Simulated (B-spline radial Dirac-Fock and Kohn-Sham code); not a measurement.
# Kohn-Sham estimates against Dirac-Fock for the levels of Pa

System: neutral protactinium in the configuration 1s2 2s2 2p6 3s2 3p6 3d10 4s2 4p6 4d10 4f14 5s2 5p6 5d10 6s2 6p6 6d3 7s2 (an excited configuration).

The density-functional columns are spherical, spin-unpolarised Dirac-Kohn-Sham results without Breit or QED terms: −ε is minus the orbital energy of the initial state and ΔSCF the difference of two total energies. The reference in the last column comes from ΔSCF Dirac-Fock with Breit, self-energy and vacuum polarisation, finite nucleus, configuration average. All numbers are from a radial B-spline solver, in eV; a selection of levels is shown. For the 1s level of heavy atoms much of the gap between ΔSCF and the reference is the Breit and QED part, -708.1 eV here; for other levels the error of the functional can be larger.

```
level    PBE −ε  PBE ΔSCF  Dirac-Fock
   1s  112637.3  113396.3    112608.2
   2s   20957.9   21102.4     21129.5
2p1/2   20221.4   20411.2     20328.3
2p3/2   16596.6   16744.7     16745.8
   3s    5277.3    5321.2      5388.5
3p1/2    4938.2    4986.0      5027.2
3p3/2    4105.6    4146.6      4196.9
3d3/2    3559.1    3608.8      3626.5
3d5/2    3389.1    3436.6      3459.4
   4s    1341.3    1361.1      1408.0
4p1/2    1188.2    1208.1      1245.3
4p3/2     972.4     990.4      1028.2
4d3/2     725.9     744.1       767.8
4d5/2     686.1     703.7       727.7
4f5/2     362.7     380.9       383.6
4f7/2     352.4     370.4       373.6
   5s     302.2     312.2       328.4
5p1/2     243.2     252.8       263.5
5p3/2     192.8     201.4       213.2
5d3/2     105.7     113.5       114.5
5d5/2     98.16     105.8       106.9
   6s     50.73     55.81       59.19
6p1/2     33.12     37.84       37.91
6p3/2     24.11     28.45       28.66
   6d      3.89      7.21        6.07
   7s      4.79      7.41        5.83
```

Values without a named source are computed, but for edge energies of neutral atoms, which are taken from tables.
